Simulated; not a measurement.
Values are calculated unless marked as measured or tabulated.
All-electron atom: Ga in [Ar] 3d10 4s2 4p1. Code: a radial shooting solver on a logarithmic mesh with Libxc functionals. Model: scalar-relativistic Kohn-Sham, B86b exchange with PBE correlation, spin-polarised, spherical densities, finite nucleus; open shells are filled with parallel spins first; Fermi nuclear charge, rms radius 3.9973 fm.

Normalised radial functions P(r) = r R(r), r in bohr:

```
   r/bohr * 3p up, o 4s up (the largest magnitude, 1.29, reaches the edge; | marks zero, & curves that meet)
 0.003771                             *o
  0.00503                             *o
 0.006655                             *o
 0.008805                             |*o
  0.01174                             |*o
  0.01554                             |*o
  0.02073                             | &
  0.02742                             | o *
  0.03628                             | o  *
  0.04839                             |o      *
  0.06403                             o          *
   0.0854                           o |            *
    0.113                          o  |              *
   0.1495                         o   |            *
   0.1994                          o  |      *
   0.2638                         *   o
   0.3519             *               |   o
   0.4656    *                        |     o
   0.6161  *                          |    o
   0.8217        *                    o
    1.087                *     o      |
     1.45                o      *     |
    1.919              o            * |
    2.539                o            *
    3.386                    o        *
     4.48                         o   *
    5.975                            o*
    7.906                             &
    10.46                             &
```

3p up: eigenvalue -98.833 eV, 1 radial node at r = 0.240 bohr, <r> = 0.679 bohr, 90 % of the charge inside 1.05 bohr. 4s up: eigenvalue -9.241 eV, 3 radial nodes at r = 0.0626, 0.259, 0.806 bohr, <r> = 2.35 bohr, 90 % of the charge inside 3.59 bohr.

The calculation behind this took 0.24 s of wall time on one thread (processor not recorded).
